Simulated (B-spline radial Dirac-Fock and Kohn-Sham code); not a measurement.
# Fm⁷⁺: M4-N45N45 lines in intermediate coupling

System: the Fm⁷⁺ ion, [Rn] 5f7.

The computed values come from a radial B-spline solver: relaxed Dirac-Fock hole states (ΔSCF) with Breit and QED corrections and a finite nucleus. The two-hole levels come from diagonalising the Coulomb interaction among the jj configurations; intensities are independent-particle Coulomb rates. Kinetic energies are from the vacuum level. No correlation. Open outer shells are spectators and are not coupled to the holes.

| kinetic energy (eV) | J | leading jj holes (weight) | leading LS term (weight) | intensity (%) |
| --- | --- | --- | --- | --- |
| 2428.8 | 0 | N4N4 (1.00) | ³P0 (0.53) | 8.4 |
| 2442.2 | 2 | N4N4 (1.00) | ³F2 (0.63) | 25.7 |
| 2503.5 | 4 | N4N5 (1.00) | ¹G4 (0.84) | 28.7 |
| 2504.4 | 1 | N4N5 (1.00) | ³P1 (1.00) | 8.9 |
| 2506.6 | 2 | N4N5 (1.00) | ³P2 (0.51) | 13.2 |
| 2512.0 | 3 | N4N5 (1.00) | ³F3 (1.00) | 14.3 |
| 2561.4 | 0 | N5N5 (1.00) | ¹S0 (0.53) | 0.1 |
| 2572.7 | 2 | N5N5 (1.00) | ¹D2 (0.49) | 0.4 |
| 2577.4 | 4 | N5N5 (1.00) | ³F4 (0.84) | 0.1 |

The strongest line, by its leading LS label ¹G4, lies at 2503.5 eV. The mean weight of the leading component is 1.00 in jj and 0.71 in LS coupling, so jj labels describe these levels better.

Run: 90 s of CPU time on 1 thread of Neoverse-N1 (shared host), peak memory 0.62 GiB.
